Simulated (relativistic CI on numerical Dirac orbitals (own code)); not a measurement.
Level scheme of Og59+

Method of calculation: Dirac-Coulomb-Breit CI, orbitals from a KLI potential per configuration, model QED, unscaled Slater integrals (own radial code, finite nucleus).

Configuration list (outside the closed core [Ar] 3d10): 4s2.4p6.4d10.4f13, 4s2.4p6.4d9.4f14, 4s2.4p6.4d10.4f12.5s, 4s2.4p6.4d10.4f11.5s2, 4s2.4p5.4d10.4f14, 4s2.4p6.4d10.4f12.5p, 4s2.4p6.4d10.4f11.5s.5p, 4s2.4p6.4d9.4f13.5s, 4s2.4p6.4d9.4f12.5s2, 4s2.4p6.4d10.4f12.5d, 4s2.4p6.4d8.4f14.5s, 4s2.4p6.4d10.4f11.5s.5d, 4s.4p6.4d10.4f14, 4s2.4p6.4d9.4f13.5p, 4s2.4p6.4d10.4f12.5f, 4s2.4p6.4d8.4f14.5p. Levels of other configurations are missing.

The lowest level is 4s2.4p6.4d10.4f13 2F°_7/2, with 100 % of that term; Hund's rules for 4s2.4p6.4d10.4f13 give 2F° with J = 7/2, in agreement.

```
No.      Configuration  Term     J   E (Ry)    %  Landé g         jj configuration (%)
  1  4s2.4p6.4d10.4f13   2F°   7/2   0.0000  100    1.132                4f7/2^7 (100)
  2  4s2.4p6.4d10.4f13   2F°   5/2   3.7561  100    0.845        4f5/2^5 4f7/2^8 (100)
  3        4f12(3H).5s    4H  13/2  34.9146   91    1.207              4f7/2^6 5s (99)
  4        4f12(3H).5s    2H  11/2  35.1052   62    1.076              4f7/2^6 5s (99)
  5        4f12(3F).5s    4F   9/2  35.1157   61    1.231             4f7/2^6 5s (100)
  6        4f12(3F).5s    2F   7/2  35.2402   42    1.033             4f7/2^6 5s (100)
  7        4f12(1D).5s    2D   5/2  35.8271   52    1.280             4f7/2^6 5s (100)
  8        4f12(1D).5s    2D   3/2  35.8768   53    0.897              4f7/2^6 5s (99)
  9        4f12(1S).5s    2S   1/2  36.9517   47    2.037              4f7/2^6 5s (99)
 10        4f12(3H).5s    4H  11/2  38.6670   70    1.109     4f5/2^5 4f7/2^7 5s (100)
 11        4f12(3H).5s    4H   9/2  38.6723   72    0.962     4f5/2^5 4f7/2^7 5s (100)
 12        4f12(3F).5s    4F   7/2  38.8556   64    1.071     4f5/2^5 4f7/2^7 5s (100)
 13        4f12(1G).5s    2G   9/2  38.9121   38    1.110     4f5/2^5 4f7/2^7 5s (100)
 14        4f12(3F).5s    4F   5/2  38.9833   65    0.969     4f5/2^5 4f7/2^7 5s (100)
 15        4f12(3F).5s    2F   7/2  39.0161   55    1.057     4f5/2^5 4f7/2^7 5s (100)
 16        4f12(3P).5s    4P   5/2  39.5381   55    1.290      4f5/2^5 4f7/2^7 5s (99)
 17        4f12(3F).5s    4F   3/2  39.5811   36    1.080      4f5/2^5 4f7/2^7 5s (98)
 18        4f12(1I).5s    2I  13/2  39.6420   91    1.079      4f5/2^5 4f7/2^7 5s (99)
 19        4f12(1I).5s    2I  11/2  39.6616   90    0.928      4f5/2^5 4f7/2^7 5s (99)
 20        4f12(3P).5s    4P   3/2  39.9275   64    1.557     4f5/2^5 4f7/2^7 5s (100)
 21        4f12(3P).5s    2P   1/2  40.0565   67    1.307     4f5/2^5 4f7/2^7 5s (100)
 22        4f12(3H).5s    4H   7/2  42.4890   71    0.729     4f5/2^4 4f7/2^8 5s (100)
 23        4f12(3H).5s    2H   9/2  42.6145   47    0.974     4f5/2^4 4f7/2^8 5s (100)
 24   4s2.4p6.4d9.4f14    2D   5/2  42.8406  100    1.188                4d5/2^5 (100)
 25        4f12(3F).5s    4F   3/2  43.0923   44    0.687      4f5/2^4 4f7/2^8 5s (99)
 26        4f12(1D).5s    2D   5/2  43.1399   41    1.102      4f5/2^4 4f7/2^8 5s (99)
 27        4f12(3H).5p   4G°  11/2  44.2134   54    1.179           4f7/2^6 5p1/2 (99)
 28        4f12(3H).5p   2I°  13/2  44.3388   43    1.103           4f7/2^6 5p1/2 (99)
 29        4f12(1G).5p   2F°   7/2  44.4004   33    1.185          4f7/2^6 5p1/2 (100)
 30        4f12(1S).5s    2S   1/2  44.4878   53    1.962      4f5/2^4 4f7/2^8 5s (99)
 31        4f12(3F).5p   2G°   9/2  44.4882   36    1.079          4f7/2^6 5p1/2 (100)
 32        4f12(1D).5p   2D°   3/2  45.0965   35    1.175           4f7/2^6 5p1/2 (99)
 33        4f12(1D).5p   2F°   5/2  45.1459   45    1.006           4f7/2^6 5p1/2 (99)
 34        4f12(1S).5p   2P°   1/2  46.2314   59    0.657           4f7/2^6 5p1/2 (99)
 35        4f12(3H).5p   4I°  11/2  47.9651   52    0.987  4f5/2^5 4f7/2^7 5p1/2 (100)
 36        4f12(3H).5p   4H°   9/2  47.9834   32    1.037  4f5/2^5 4f7/2^7 5p1/2 (100)
 37        4f12(3F).5p   4G°   7/2  48.1495   29    1.028  4f5/2^5 4f7/2^7 5p1/2 (100)
 38        4f12(1G).5p   2H°   9/2  48.2441   35    1.008  4f5/2^5 4f7/2^7 5p1/2 (100)
 39        4f12(3F).5p   4F°   5/2  48.2521   39    1.112  4f5/2^5 4f7/2^7 5p1/2 (100)
 40        4f12(3F).5p   2F°   7/2  48.3648   32    1.059  4f5/2^5 4f7/2^7 5p1/2 (100)
 41        4f12(3P).5p   4P°   3/2  48.8072   25    1.203   4f5/2^5 4f7/2^7 5p1/2 (99)
 42        4f12(3P).5p   2D°   5/2  48.9127   28    1.069   4f5/2^5 4f7/2^7 5p1/2 (99)
 43        4f12(1I).5p   2K°  13/2  48.9285   66    0.975   4f5/2^5 4f7/2^7 5p1/2 (99)
 44        4f12(1I).5p   2H°  11/2  49.0073   59    1.033   4f5/2^5 4f7/2^7 5p1/2 (99)
 45        4f12(3P).5p   4P°   1/2  49.1535   51    1.776  4f5/2^5 4f7/2^7 5p1/2 (100)
```

Energies count from the lowest computed level; ° marks odd parity. Percentages are summed over parent terms; the parents shown are those of the largest component, closed shells are left out there. Filled j subshells are mostly left out of the jj labels.

The mean weight of the leading LS term, summed over parents, in these 45 levels is 55 %, and that of the leading jj configuration (from the same eigenvectors) 99 %, so jj coupling describes them better and the LS labels are nominal.

At this charge energies of transitions that change n are usually good to better than 1 %, and those within a shell (Δn = 0) to a few per cent.

LS names give the leading component of a level, which can be under half, so a name can repeat, a term be missing and a line seem to break the LS rules.

The calculation behind this took 1.6 s (wall time) on one thread (processor not recorded).
